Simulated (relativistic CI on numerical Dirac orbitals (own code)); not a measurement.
Method of calculation: Dirac-Coulomb-Breit CI, KLI orbitals optimised for each configuration, model QED, unscaled Slater integrals (own radial code, finite nucleus).

Configurations in the expansion (outside the closed core [Ar] 3d10 4s2): 4p6 4d10 4f14, 4p6 4d10 4f13 5s, 4p6 4d10 4f12 5s2, 4p6 4d10 4f13 5p, 4p6 4d10 4f12 5s 5p, 4p6 4d10 4f13 5d, 4p6 4d10 4f12 5p2, 4p6 4d9 4f14 5s, 4p6 4d10 4f12 5s 5d, 4p6 4d9 4f13 5s2, 4p6 4d10 4f13 5f, 4p6 4d10 4f12 5p 5d, 4p6 4d9 4f13 5s 5p, 4p6 4d9 4f14 5p, 4p6 4d10 4f13 6s, 4p6 4d10 4f13 5g, 4p6 4d10 4f12 5d2, 4p6 4d9 4f13 5p2, 4p6 4d9 4f13 5s 5d, 4p6 4d10 4f13 6p, 4p6 4d8 4f14 5s2, 4p6 4d9 4f14 5d, 4p5 4d10 4f13 5s2, 4p6 4d10 4f13 6d, 4p6 4d9 4f13 5p 5d, 4p5 4d10 4f14 5s, 4p6 4d8 4f14 5s 5p, 4p5 4d10 4f13 5s 5p, 4p6 4d10 4f13 6f, 4p6 4d9 4f14 5f, 4p6 4d10 4f13 7s, 4p6 4d9 4f13 5d2, 4p6 4d8 4f14 5p2, 4p6 4d8 4f14 5s 5d, 4p6 4d10 4f13 7p, 4p5 4d10 4f14 5p. Levels of other configurations are missing.

At this charge energies of transitions that change n are usually good to better than 1 %, and those within a shell (Δn = 0) to a few per cent.

Outline of the computed level scheme of Lr XLIV. Lowest level of each configuration: 4p6 4d10 4f14 1S_0 at 0.000 eV; 4p6 4d10 4f13 5s 3F°_4 at 299.013 eV; 4p6 4d10 4f13 5p 3D_3 at 392.234 eV; 4p6 4d10 4f12 5s2 3H_6 at 608.845 eV; 4p6 4d10 4f12 5s 5p 5G°_6 at 691.487 eV; 4p6 4d10 4f13 5d 3P°_2 at 693.062 eV.

Some strong electric-dipole decays among the lowest 45 levels: 4p6 4d10 4f13 5d 3H°_5 → 4p6 4d10 4f13 5p 3G_4 (2.4e+12 s⁻¹); 4p6 4d10 4f13 5d 3P°_2 → 4p6 4d10 4f13 5p 3D_3 (2.2e+12 s⁻¹); 4p6 4d10 4f13 5d 3F°_3 → 4p6 4d10 4f13 5p 3D_3 (1.8e+12 s⁻¹); 4p6 4d10 4f13 5d 3G°_4 → 4p6 4d10 4f13 5p 3G_4 (1.5e+12 s⁻¹); 4p6 4d10 4f13 5p 3G_5 → 4p6 4d10 4f13 5s 3F°_4 (1.4e+12 s⁻¹); 4p6 4d10 4f13 5p 3G_4 → 4p6 4d10 4f13 5s 3F°_3 (1.4e+12 s⁻¹); 4p6 4d10 4f13 5p 3D_1 → 4p6 4d10 4f13 5s 3F°_2 (1.3e+12 s⁻¹); 4p6 4d10 4f13 5p 1D_2 → 4p6 4d10 4f13 5s 1F°_3 (1.3e+12 s⁻¹).

LS names give the leading component of a level, which can be under half, so a name can repeat, a term be missing and a line seem to break the LS rules.

The run behind this took 7.9 s of wall time on one thread (processor not recorded).
